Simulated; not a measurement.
A set of 12 reactions (group exchange), with CCSD(T)/CBS values in kJ/mol:

```csv
reaction,ΔE
`C[SiH2][CH2][AlH2]` + `[OH][GaH2]` → `[OH][GaH][CH2][AlH2]` + `C[SiH3]`,-9.5
`C=C[SiH2]C=N` + `CS[SiH](Cl)Cl` → `C=C[SiH2]S[SiH](Cl)Cl` + `CC=N`,-114.8
`CC(=O)OBF` + `CC[SiH3]` → `CC([SiH3])BF` + `CC(=O)O`,95.2
`C[B](Cl)[GeH3]` + `CO[SiH3]` → `CO[SiH2][GeH3]` + `CBCl`,-19.4
`OCO[SiH2]O` + `O=CCO` → `O=CC(O)[SiH2]O` + `OCO`,110.4
`C=[C](F)[GaH2]` + `BCCO` → `B[CH]([GaH2])CO` + `C=CF`,-79.4
`C[CH](C)[AlH][OH]` + `Cl[SiH2][SnH3]` → `[CH3][SnH2][SiH2]Cl` + `C[CH2][AlH][OH]`,-39.3
`F[SiH](Cl)I` + `CC(F)CF` → `C[C@H](F)[Si@H](F)Cl` + `FCI`,131.3
`C[O][Ti]([Cl])([Cl])[Cl]` + `C#C` → `C#[C][Ti]([Cl])([Cl])[Cl]` + CH₃OH,132.4
`C/C(O)=C\[SeH]` + CH₃OH → `OC[SeH]` + `C=C(C)O`,-13.4
`F[CH]([SiH3])[SnH3]` + `CC=O` → `C[C](=O)[SnH3]` + `FC[SiH3]`,1.3
`CNBBr` + `C=O` → `O=CBBr` + CH₃NH₂,159.3
```

Computed with an electronic-structure code on PBE0-D4/def2-TZVP structures; ΔE is electronic, products minus reactants. CCSD(T)/CBS is the MP2 limit (def2-TZVPP, def2-QZVPP) plus CCSD(T) − MP2 in def2-TZVPP, frozen cores. This one scheme is used for every species. Functionals use def2-TZVPP. B3LYP here is the variant with VWN-RPA as its local correlation; programs differ in this. def2 core potentials past Kr. For Br, Ga, Ge, I, Se, Sn, Ti outer-core shells are correlated without core-valence functions, which leaves a few kJ/mol of doubt a bond. Scalar relativity is left out up to krypton. One conformer a species, not always the lowest. Close contacts that the SMILES don't draw, and that count in the energies: O···Ga 2.13 Å in `B[CH]([GaH2])CO`.

(1) Give the mean, mean absolute and largest difference (level minus CCSD(T)/CBS, kJ/mol) for: r2SCAN-D4, PBE0-D4, B3LYP-D4, B2PLYP, PBE, r2SCAN, PBE0, MP2/def2-TZVPP, SCS-MP2/def2-TZVPP, CCSD/def2-TZVPP, CCSD(T)/def2-TZVPP, SCS-MP2/def2-QZVPP, HF/CBS(def2), CCSD/CBS(def2). (Best estimate.)

The largest T1 diagnostic in the set is 0.024, for `C#[C][Ti]([Cl])([Cl])[Cl]` (customary mark 0.02).

CCSD(T)/CBS is a level of theory with its own doubt, and the functionals carry their triple-zeta basis error, so these figures describe this set and don't rank the functionals.

## Answers

(1) The program gave:
| level | mean | mean absolute | largest |
| --- | --- | --- | --- |
| r2SCAN-D4 | -1.5 | 3.7 | -6.3 |
| PBE0-D4 | -1.3 | 4.0 | -9.1 |
| B3LYP-D4 | 0.3 | 4.2 | -9.3 |
| B2PLYP | 1.3 | 3.8 | 8.1 |
| PBE | -3.3 | 7.0 | -15.5 |
| r2SCAN | -1.3 | 3.3 | -6.7 |
| PBE0 | -0.7 | 4.0 | -8.0 |
| MP2/def2-TZVPP | 0.1 | 2.9 | -9.0 |
| SCS-MP2/def2-TZVPP | 1.6 | 2.0 | 5.6 |
| CCSD/def2-TZVPP | 1.9 | 2.1 | 5.1 |
| CCSD(T)/def2-TZVPP | 0.4 | 1.8 | 4.4 |
| SCS-MP2/def2-QZVPP | 1.6 | 1.9 | 5.2 |
| HF/CBS(def2) | 9.3 | 10.9 | 34.4 |
| CCSD/CBS(def2) | 1.5 | 1.7 | 5.7 |

Wall-clock times of runs on species here (4 to 14 atoms): PBE0-D4/def2-TZVPP single point (47 runs), 0.35 to 9.5 s each on 2 to 8 threads, plus one NVIDIA H100 GPU for 2 of the runs; B3LYP-D4/def2-TZVPP single point (47 runs), 0.45 s to 2.3 min each on 2 to 8 threads, plus one NVIDIA H100 GPU for 2 of the runs; PBE0-D4/def2-TZVP relaxation (47 runs), 2.4 s to 2.3 min each on 2 to 8 threads, plus one NVIDIA H100 GPU for 2 of the runs; PBE0-D4/def2-TZVP vibrational analysis (35 runs), 4 s to 8.4 min each on 2 to 8 threads. They ran on various AMD EPYC, Arm Neoverse and Intel Xeon processors (where recorded). Some hosts and some GPUs were shared, so the times are rough. The program was a development build.
